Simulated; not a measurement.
Start from `B[SiH2][CH2][AlH][CH3]` and change one atom or group to get `[CH3][AlH][CH2][TeH]`.

PBE0-D4/def2-TZVP geometries, multiplicity 1. Each molecule was computed in one conformer, which needn't be the lowest.

Elements past krypton have def2 core potentials.

```csv
property,`B[SiH2][CH2][AlH][CH3]`
size of the dipole moment (ωB97M-V/def2-TZVPP) / D,0.97
HOMO–LUMO gap (B3LYP/def2-TZVPP) / eV,5.38
LUMO energy (PBE0/def2-TZVPP) / eV,-2.00
HOMO–LUMO gap (PBE/def2-TZVPP) / eV,3.55
HOMO energy (ωB97M-V/def2-TZVPP) / eV,-9.93
size of the dipole moment (B3LYP/def2-TZVPP) / D,0.98
```

**Question.** What does the change do to each property? (An estimate is asked.)

**Answer.** The program gave:
| property | `[CH3][AlH][CH2][TeH]` | shift |
| --- | --- | --- |
| size of the dipole moment (ωB97M-V/def2-TZVPP) / D | 1.32 | 0.35 |
| HOMO–LUMO gap (B3LYP/def2-TZVPP) / eV | 5.14 | -0.24 |
| LUMO energy (PBE0/def2-TZVPP) / eV | -1.03 | 0.97 |
| HOMO–LUMO gap (PBE/def2-TZVPP) / eV | 3.74 | 0.19 |
| HOMO energy (ωB97M-V/def2-TZVPP) / eV | -8.66 | 1.27 |
| size of the dipole moment (B3LYP/def2-TZVPP) / D | 1.34 | 0.36 |

With PBE0 the HOMO rises by 1.15 eV and the LUMO rises by 0.97 eV, so the gap narrows by about 0.18 eV. PBE moves the HOMO by 0.98 eV and ωB97M-V by 1.27 eV. Dipoles are sizes alone; their direction can turn.

B3LYP here is the variant with VWN-RPA as its local correlation; programs differ in this.

Spin–orbit coupling is left out; it splits and shifts lone-pair levels of the heavy atoms by tenths of an eV.

Positive LUMOs are unbound, so they and the gaps depend on the basis.

Wall times of runs on species here (11 to 15 atoms): PBE0-D4/def2-TZVPP single point (2 runs), 3.4 to 5.5 s each; wB97M-V/def2-TZVPP single point (2 runs), 14 to 20 s each; PBE0-D4/def2-TZVP relaxation (2 runs), 32 to 88 s each. They ran on 4 threads of Arm Neoverse V1. The hosts were shared, and the program was a development build.
